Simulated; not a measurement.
Fr6+, configuration [Hg] 6p1 (the NIST ground configuration). All-electron calculation, scalar-relativistic Kohn-Sham, SCAN, spin-polarised, spherical densities, finite nucleus; open shells are filled with parallel spins first (spin-orbit coupling, left out, can overturn this in heavy ions); meta-GGA in the generalised Kohn-Sham scheme; Fermi nuclear charge, rms radius 5.6951 fm. Program: a radial shooting solver on a logarithmic mesh with Libxc functionals.

Normalised radial functions P(r) = r R(r), r in bohr:

```
   r/bohr * 5p down, o 6p up (the largest magnitude, 1.3, reaches the edge; | marks zero, & curves that meet)
 0.001611                             &
 0.002165                             &
 0.002888                             &
 0.003883                             o*
 0.005221                             |&
 0.006963                             |o*
 0.009362                             |o *
  0.01259                             | o *
  0.01679                             | o  *
  0.02257                             |  o   *
  0.03035                             |  o    *
  0.04047                             |  o   *
  0.05441                             |o *
  0.07258                          * o|
  0.09758                    *    o   |
   0.1312                   *     o   |
    0.175                           *o|
   0.2352                             |    o    *
   0.3163                             |     o        *
   0.4218                             o  *
   0.5672            *        o       |
   0.7625  *                 o        |
    1.017       *                     |o
    1.367                   *         |             o
    1.824                          *  |                 o
    2.452                             *            o
    3.297                             *    o
    4.397                             *o
    5.911                             &
```

5p down: eigenvalue -213.99 eV, 3 radial nodes at r = 0.0642, 0.184, 0.442 bohr, <r> = 0.845 bohr, 90 % of the charge inside 1.20 bohr. 6p up: eigenvalue -70.325 eV, 4 radial nodes at r = 0.0641, 0.183, 0.426, 0.996 bohr, <r> = 1.90 bohr, 90 % of the charge inside 2.67 bohr.

Timing: the run behind this needed 0.28 s of wall time on one thread (processor not recorded).
